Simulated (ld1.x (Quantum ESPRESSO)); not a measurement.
**Cutoff test, radium, PAW**

ld1.x (Quantum ESPRESSO) 7.5 input, shortened:

```
&input
   title='Ra', zed=88., rel=1, dft='PZ', iswitch=3,
   config='[Rn] 6d0 7s2 7p0'
 /
 &inputp
   pseudotype=3, lpaw=.true., tm=.true., lloc=-1, rcloc=4.15,
   nlcc=.true., new_core_ps=.true., rcore=1.65,
   which_augfun='BESSEL', rmatch_augfun=2.15
 /
6
6S  1  0   2.00   0.00  3.05  3.25  0.0
7S  2  0   2.00   0.00  3.05  3.25  0.0
6P  2  1   6.00   0.00  3.00  3.65  0.0
7P  3  1   0.00   0.00  3.00  3.65  0.0
6D  3  2   0.00   0.00  3.60  4.35  0.0
6D  3  2   0.00   0.35  3.60  4.35  0.0
 &test
   configts(1)='6s2 6p6 6d0 7s2 7p0'
 /
```

The pseudo-atom Hamiltonian at the reference potential is diagonalised in spherical Bessel functions j_l(qr) that vanish at 20 bohr, with q² up to the cutoff. All-electron valence levels (Ry): 6s -2.5859, 7s -0.2517, 6p -1.2276, 7p -0.0777, 6d -0.1056.

How do the lowest levels (Ry) of each channel move with the cutoff, and are there ghosts?

| cutoff (Ry) | s #1 | s #2 | p #1 | p #2 | p #3 | d #1 | d #2 | f #1 | Σ f·Δε (mRy) |
| --- | --- | --- | --- | --- | --- | --- | --- | --- | --- |
| 8 | -2.5857 | -0.2492 | -1.2274 | -0.0732 | 0.0566 | -0.1056 | 0.0504 | 0.0865 | 6.8 |
| 10 | -2.5859 | -0.2515 | -1.2275 | -0.0772 | 0.0547 | -0.1057 | 0.0504 | 0.0865 | 1.0 |
| 12 | -2.5859 | -0.2516 | -1.2276 | -0.0774 | 0.0546 | -0.1057 | 0.0504 | 0.0865 | 0.7 |
| 15 | -2.5859 | -0.2517 | -1.2276 | -0.0776 | 0.0545 | -0.1057 | 0.0504 | 0.0865 | 0.3 |
| 18 | -2.5859 | -0.2518 | -1.2276 | -0.0776 | 0.0545 | -0.1057 | 0.0504 | 0.0865 | 0.1 |
| 400 | -2.5859 | -0.2518 | -1.2276 | -0.0777 | 0.0545 | -0.1057 | 0.0504 | 0.0865 | 0.0 |

Result: no extra level below or beside the all-electron valence levels (s, p, d, f tested); 10 mRy is reached at 8 Ry and 1 mRy at 12 Ry.

Test run stopped at test 3 of 9 (negative rho), 2 before it not solved.

Time and hardware: the calculation behind this took 4.8 s on one thread (processor not recorded).
